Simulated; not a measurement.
The numbers below are computed, except where a source is named.
All-electron atom: Te4+ in [Kr] 4d10 5s2. Level of theory: Dirac Kohn-Sham, PBEsol, spin-unpolarised, spherical densities, point nucleus (a radial shooting solver on a logarithmic mesh with Libxc functionals).

Normalised radial functions P(r) = r R(r) (large component), r in bohr:

| r | 3d5/2 | 4p3/2 |
|---|---|---|
| 0.003852 | 0.0002 | 0.0104 |
| 0.005056 | 0.0005 | 0.0172 |
| 0.00669 | 0.0012 | 0.0286 |
| 0.008852 | 0.0027 | 0.0468 |
| 0.01162 | 0.0058 | 0.0742 |
| 0.01537 | 0.0125 | 0.1165 |
| 0.02018 | 0.0259 | 0.1747 |
| 0.0267 | 0.0536 | 0.2537 |
| 0.03505 | 0.1053 | 0.3434 |
| 0.04637 | 0.2027 | 0.4301 |
| 0.06135 | 0.3701 | 0.4709 |
| 0.08053 | 0.6233 | 0.4111 |
| 0.1066 | 0.9818 | 0.1951 |
| 0.1399 | 1.3827 | -0.1583 |
| 0.1851 | 1.7359 | -0.5445 |
| 0.2429 | 1.8671 | -0.7079 |
| 0.3214 | 1.6713 | -0.4364 |
| 0.4252 | 1.1886 | 0.2502 |
| 0.5582 | 0.6516 | 0.9559 |
| 0.7385 | 0.2489 | 1.2680 |
| 0.9694 | 0.0645 | 1.0527 |
| 1.283 | 0.0094 | 0.5872 |
| 1.684 | 0.0008 | 0.2250 |
| 2.228 | 0.0000 | 0.0521 |
| 2.947 | 0.0000 | 0.0066 |
| 3.869 | 0.0000 | 0.0004 |
| 5.119 | 0.0000 | 0.0000 |

3d5/2: eigenvalue -598.82 eV, 0 radial nodes, <r> = 0.298 bohr, 90 % of the charge inside 0.469 bohr. 4p3/2: eigenvalue -154.42 eV, 2 radial nodes at r = 0.125, 0.388 bohr, <r> = 0.829 bohr, 90 % of the charge inside 1.21 bohr.

The run behind this took 0.12 s of wall time on one thread (processor not recorded).
